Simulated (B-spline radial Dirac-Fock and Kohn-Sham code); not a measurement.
## Form factor and incoherent scattering function of Eu⁴³⁺

System: the Eu⁴³⁺ ion in the configuration [Ar] 3d2.

The computed values come from a B-spline atomic structure program: relativistic Hartree-Fock (Dirac-Fock) wave functions, averaged over the configuration. f₀ is the Fourier transform of the spherical electron density, S the Waller-Hartree incoherent function, and s = sin θ/λ.

| s (Å⁻¹) | f₀ | S |
| --- | --- | --- |
| 0 | 20.000 | 0.000 |
| 0.09 | 19.961 | 0.040 |
| 0.1 | 19.952 | 0.049 |
| 0.12 | 19.931 | 0.070 |
| 0.14 | 19.906 | 0.095 |
| 0.17 | 19.862 | 0.140 |
| 0.19 | 19.827 | 0.175 |
| 0.23 | 19.748 | 0.255 |
| 0.26 | 19.679 | 0.325 |
| 0.31 | 19.545 | 0.459 |
| 0.36 | 19.391 | 0.613 |
| 0.42 | 19.177 | 0.825 |
| 0.5 | 18.849 | 1.147 |
| 0.58 | 18.475 | 1.510 |
| 0.68 | 17.950 | 2.012 |
| 0.79 | 17.309 | 2.613 |
| 0.93 | 16.421 | 3.425 |
| 1.08 | 15.410 | 4.324 |
| 1.27 | 14.096 | 5.457 |
| 1.48 | 12.670 | 6.652 |
| 1.74 | 11.041 | 7.999 |
| 2.03 | 9.489 | 9.305 |
| 2.37 | 8.068 | 10.584 |

f₀ starts at the number of electrons, 20, and has fallen to half at s ≈ 1.93 Å⁻¹. The sum of ⟨r²⟩ over the electrons is 0.6531 bohr².
